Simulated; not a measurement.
Program: an electronic-structure code. Geometries: PBE0-D4/def2-TZVP. ΔE: electronic, gas phase. CCSD(T)/CBS is the MP2 limit (def2-TZVPP, def2-QZVPP) plus CCSD(T) − MP2 in def2-TZVPP, frozen cores. This one scheme is used for every species. DFT in def2-TZVPP. Elements past krypton have def2 core potentials. For Br, Sn outer-core shells are correlated without core-valence functions, which leaves a few kJ/mol of doubt a bond. Scalar relativity is left out up to krypton. One conformer a species, not always the lowest.

Reaction (ligand exchange at the Sn–Br bond): `[CH3][SnH]([OH])[Br]` + NH₃ → `[CH3][SnH]([NH2])[OH]` + HBr

Question: Is it downhill or uphill in electronic energy at CCSD(T)/CBS, and by how much? (Best estimate.)

Answer: Computed: Uphill: ΔE = +117.3 kJ/mol.

Question: What do these levels give: PBE-D4, ωB97M-V, r2SCAN, PBE0, HF/def2-TZVPP, SCS-MP2/def2-TZVPP, CCSD(T)/def2-TZVPP, HF/def2-QZVPP, MP2/def2-QZVPP, SCS-MP2/def2-QZVPP, HF/CBS(def2), CCSD/CBS(def2)? (Estimate.)

Answer: The calculation gave: PBE-D4 117.6, ωB97M-V 117.1, r2SCAN 121.2, PBE0 121.4, HF/def2-TZVPP 129.3, SCS-MP2/def2-TZVPP 111.9, CCSD(T)/def2-TZVPP 109.6, HF/def2-QZVPP 129.3, MP2/def2-QZVPP 117.9, SCS-MP2/def2-QZVPP 116.0, HF/CBS(def2) 129.3, CCSD/CBS(def2) 118.9 kJ/mol.

Largest T1 diagnostic among the species: 0.012.

In def2-TZVPP, CCSD(T) changes the Hartree–Fock value by −19.7 kJ/mol (the triples alone add −1.6 kJ/mol) and MP2 changes it by −15.9 kJ/mol. From PBE to PBE0 (25 % exact exchange), in def2-TZVPP and without D4, ΔE moves by +4.0 kJ/mol.

Wall times of runs on species here (2 to 11 atoms): PBE0-D4/def2-TZVPP single point (4 runs), 0.46 to 2.1 s each on 2 to 4 threads; wB97M-V/def2-TZVPP single point (4 runs), 1.5 to 8 s each on 2 to 4 threads; CCSD(T)/def2-QZVPP single point (2 runs), 6.5 to 10 s each on 2 threads; CCSD(T)/def2-TZVPP single point (4 runs), 0.89 s to 2.5 min each on 2 to 4 threads. They ran on various AMD EPYC, Arm Neoverse and Intel Xeon processors. The hosts were shared with other jobs. The program was a development build.
